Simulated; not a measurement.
```yaml
crystal:
  periodic: [false, false, false]
  atoms:
    - {symbol: B, position_ang: [1.011222, 0.876024, -1.256087]}
    - {symbol: C, position_ang: [0.338273, -0.121942, -0.304570]}
    - {symbol: O, position_ang: [0.358978, -0.634143, -1.455730]}
    - {symbol: N, position_ang: [-0.028448, -0.676865, 0.820458]}
    - {symbol: C, position_ang: [-1.070928, -0.696569, 1.519348]}
    - {symbol: H, position_ang: [0.328584, 1.746737, -1.709404]}
    - {symbol: H, position_ang: [2.203904, 0.887034, -1.311783]}
    - {symbol: H, position_ang: [-1.994542, -0.205596, 1.208689]}
    - {symbol: H, position_ang: [-1.058643, -1.220879, 2.471980]}
basis:
  gaussian: {orbitals: def2-TZVPP}
hamiltonian: {xc: {name: B3LYP5}}
```

```sh
$ dft run in.yaml --threads 2 --pin off --events-out ev --progress --plain --max-ram 4352MiB
```

Output, abridged:

```
Functional definition: B3LYP5
1071 factors; their error is unknown
mean field evaluation 1: about -6344.1341 eV, gradient 5.2e1 eV
mean field evaluation 2: about -6339.5958 eV, gradient 7.2e1 eV
mean field evaluation 4: about -6349.7624 eV, gradient 4.1e0 eV
mean field evaluation 8: about -6349.7944 eV, gradient 2.4e-1 eV
mean field evaluation 16: about -6349.7968 eV, gradient 7.6e-5 eV
mean field -6349.79675848 eV, -233.3507268273 hartree, gradient 7.6e-5 eV, S^2 0.000000; 0 other end points of the search recorded, 0 dependent functions left out
reference -6349.79701793 eV, -233.3507363618 hartree; 18, 18 occupied and 193, 193 virtual orbitals, 1071 factors
Total energy: -6349.79701793 eV, -233.3507363618 hartree
```

Run time 2.3 s (2 threads of an Arm Neoverse V2 on a shared host); peak host memory 0.31 GiB.
